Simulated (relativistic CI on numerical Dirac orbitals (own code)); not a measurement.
**Radial parameters of Cm LX**

Computed by Dirac-Coulomb-Breit CI, orbitals from a KLI potential per configuration, model QED, unscaled Slater integrals (own radial code, finite nucleus).

Slater integrals F^k, G^k are unscaled and averaged over j, outside the closed core [Ar] 3d10; ζ comes from projecting the Hamiltonian with its Breit term on Σ l·s of the shell.

- 4s²4p⁶4d: ζ(4d) = 243330 cm⁻¹; <r>(4d) = 0.2852, <r^2>(4d) = 0.09318 (bohr units).
- 4s²4p⁶4f: ζ(4f) = 52030 cm⁻¹; <r>(4f) = 0.2602, <r^2>(4f) = 0.07619 (bohr units).
- 4s²4p⁵4d²: ζ(4p) = 2.036e+06, F^2(4d,4d) = 348300, F^4(4d,4d) = 237480, F^2(4p,4d) = 346740, G^1(4p,4d) = 424700, G^3(4p,4d) = 272910, ζ(4d) = 242690 cm⁻¹; <r>(4p) = 0.286, <r^2>(4p) = 0.09304, <r>(4d) = 0.2852, <r^2>(4d) = 0.0932 (bohr units).

**Question.** Give the Racah parameters of the d shell in 4s²4p⁵4d².

**Answer.** B = F²/49 − 5F⁴/441 = 4416 cm⁻¹ and C = 35F⁴/441 = 18847 cm⁻¹.

Averages of the first 10 configurations, taken without configuration mixing, which lowers the lowest level and can move excited configurations by several eV; other configurations of the list can lie among them:

```json
{"Configuration": "4s²4p⁶4d", "Parity": "even", "States": "10", "Average energy above the lowest level (eV)": "47.6"}
{"Configuration": "4s²4p⁶4f", "Parity": "odd", "States": "14", "Average energy above the lowest level (eV)": "379.4"}
{"Configuration": "4s²4p⁵4d²", "Parity": "odd", "States": "270", "Average energy above the lowest level (eV)": "465.7"}
{"Configuration": "4s²4p⁵4d4f", "Parity": "even", "States": "840", "Average energy above the lowest level (eV)": "794.1"}
{"Configuration": "4s4p⁶4d²", "Parity": "even", "States": "90", "Average energy above the lowest level (eV)": "901.9"}
{"Configuration": "4s4p⁶4d4f", "Parity": "odd", "States": "280", "Average energy above the lowest level (eV)": "1230.5"}
{"Configuration": "4s²4p⁶5s", "Parity": "even", "States": "2", "Average energy above the lowest level (eV)": "1114.6"}
{"Configuration": "4s²4p⁶5p", "Parity": "odd", "States": "6", "Average energy above the lowest level (eV)": "1309.2"}
{"Configuration": "4p⁶4d³", "Parity": "even", "States": "120", "Average energy above the lowest level (eV)": "1762.8"}
{"Configuration": "4p⁵4d⁴", "Parity": "odd", "States": "1260", "Average energy above the lowest level (eV)": "2176.5"}
```

Timing: the calculation behind this took 1.2 s on one thread of Intel Xeon 6975P-C (Granite Rapids). The host was shared with other jobs.
